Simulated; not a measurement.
The numbers below are computed, except where a source is named.
Species: Fr2+. Configuration: [Xe] 4f14 5d9 6s2 6p5 5f1 (not the ground configuration). Code: a radial shooting solver on a logarithmic mesh with Libxc functionals. Model: scalar-relativistic Kohn-Sham, SCAN, spin-polarised, spherical densities, finite nucleus; open shells are filled with parallel spins first (spin-orbit coupling, left out, can overturn this in heavy ions); meta-GGA in the generalised Kohn-Sham scheme; Fermi nuclear charge, rms radius 5.6951 fm.

Local quantities along the radius. ELF = 1/(1 + alpha^2) is the electron localisation function; alpha = (tau - tau_W)/tau_unif compares the Pauli kinetic energy density with that of the uniform gas (summed over spins); s = |grad rho|/(2 (3 pi^2)^(1/3) rho^(4/3)) is the reduced gradient; -r V(r) is the screened charge that the Kohn-Sham potential of spin up presents (atomic units); 4 pi r^2 rho is in e/bohr. tau is taken from the large components.

r (bohr)     ELF    alpha       s  -r V(r)  4 pi r^2 rho
0.0005768  1.000  0.01884   1.244    86.72         7.576
0.0006714  1.000  0.01945   1.139    86.67         9.443
0.0007817  1.000  0.02021   1.047    86.60         11.73
0.00091    1.000  0.02114  0.9659    86.53         14.53
0.001068   1.000  0.02234  0.8924    86.43         18.11
0.001243   0.999  0.02376  0.8327    86.33         22.22
0.001447   0.999  0.02552  0.7819    86.20         27.12
0.001685   0.999  0.02772  0.7393    86.06         32.91
0.001961   0.999  0.03048  0.7043    85.90         39.65
0.002283   0.999  0.03400  0.6763    85.71         47.38
0.00268    0.999  0.03882  0.6540    85.48         56.57
0.003119   0.998  0.04487  0.6394    85.22         66.20
0.003632   0.997  0.05296  0.6309    84.92         76.48
0.004228   0.996  0.06398  0.6286    84.58         87.08
0.004922   0.994  0.07937  0.6323    84.19         97.50
0.00573    0.990   0.1014  0.6421    83.74         107.1
0.006724   0.982   0.1359  0.6587    83.20         115.4
0.007828   0.967   0.1858  0.6797    82.62         121.0
0.009113   0.935   0.2627  0.7039    81.97         123.5
0.01061    0.872   0.3824  0.7268    81.25         122.9
0.01235    0.758   0.5650  0.7395    80.44         119.6
0.01438    0.596   0.8230  0.7258    78.61         114.7
0.01674    0.438    1.132  0.6706    78.42         110.4
0.01964    0.346    1.375  0.5577    76.92         109.3
0.02287    0.344    1.380  0.4269    75.51         113.7
0.02662    0.424    1.166  0.3240    73.73         124.4
0.03099    0.556   0.8928  0.2812    72.47         139.8
0.03608    0.678   0.6891  0.2950    70.55         155.7
0.042      0.739   0.5942  0.3448    68.48         166.4
0.04929    0.725   0.6154  0.4132    66.14         166.8
0.05738    0.626   0.7735  0.4674    63.39         156.5
0.0668     0.462    1.079  0.4674    60.77         141.9
0.07776    0.355    1.347  0.3774    58.05         132.5
0.09053    0.386    1.262  0.2523    54.90         135.5
0.1054     0.534   0.9344  0.2038    51.71         148.5
0.1237     0.680   0.6859  0.2571    48.51         159.5
0.144      0.705   0.6462  0.3595    45.05         153.5
0.1676     0.586   0.8414  0.4588    40.62         130.2
0.1951     0.368    1.311  0.4515    37.83         104.4
0.2272     0.301    1.523  0.2759    34.03         93.70
0.2645     0.460    1.083  0.1532    30.24         100.8
0.3103     0.668   0.7053  0.2049    26.98         111.1
0.3613     0.718   0.6269  0.3309    23.61         105.4
0.4206     0.636   0.7569  0.4728    20.26         83.06
0.4896     0.438    1.132  0.5604    17.87         57.49
0.57       0.321    1.456  0.4945    15.09         40.92
0.6636     0.409    1.201  0.3675    12.55         34.08
0.7725     0.599   0.8178  0.3683    11.25         30.67
0.9066     0.646   0.7399  0.4885    9.281         25.20
1.055      0.518   0.9644  0.6094    7.559         18.39
1.229      0.385    1.264  0.6467    6.631         12.78
1.43       0.364    1.321  0.6028    5.440         9.332
1.665      0.464    1.075  0.5774    4.599         7.290
1.939      0.626   0.7723  0.6607    4.228         5.666
2.275      0.657   0.7228  0.8933    3.576         3.872
2.648      0.531   0.9398   1.246    3.213         2.285
3.083      0.289    1.569   1.798    2.532         1.128
3.589      0.081    3.359   2.631    2.585        0.4666
4.178      0.015    8.030   3.769    2.477        0.1692
4.864      0.003    17.57   5.136    2.364       0.05839
5.708      0.001    33.59   7.023    2.272       0.01925
6.645      0.000    60.40   10.29    2.200      0.006445
7.736      0.000    122.1   16.91    2.134      0.001852
9.006      0.000    295.9   30.96    2.078     0.0004158

On this mesh the ELF has minima near r = 0.023, 0.078, 0.23, 0.57, 1.4 bohr, which separate the shells, and maxima near 0.042 (0.74), 0.14 (0.71), 0.36 (0.72), 0.91 (0.65), 2.3 (0.66).

Self-consistent cycle (total energy in hartree, residual of the potential): 1: -24231.06753, 2e+01; 2: -24244.82122, 8e+00; 3: -24248.36233, 1e+00; 4: -24248.57141, 4e-01; 5: -24248.61090, 6e-02; 6: -24248.62671, 1e-02; 7: -24248.62942, 6e-03; 8: -24248.62942, 3e-03; 9: -24248.62928, 2e-03; 10: -24248.62937, 7e-04; 11: -24248.62938, 4e-04; 12: -24248.62936, 2e-04; 13: -24248.62936, 6e-05; 14: -24248.62936, 3e-05; 15: -24248.62936, 2e-05; 16: -24248.62936, 7e-06.

Run time: the calculation behind this took 0.49 s (wall time) on one thread of Arm Neoverse N1. The host was shared, so the time is rough.
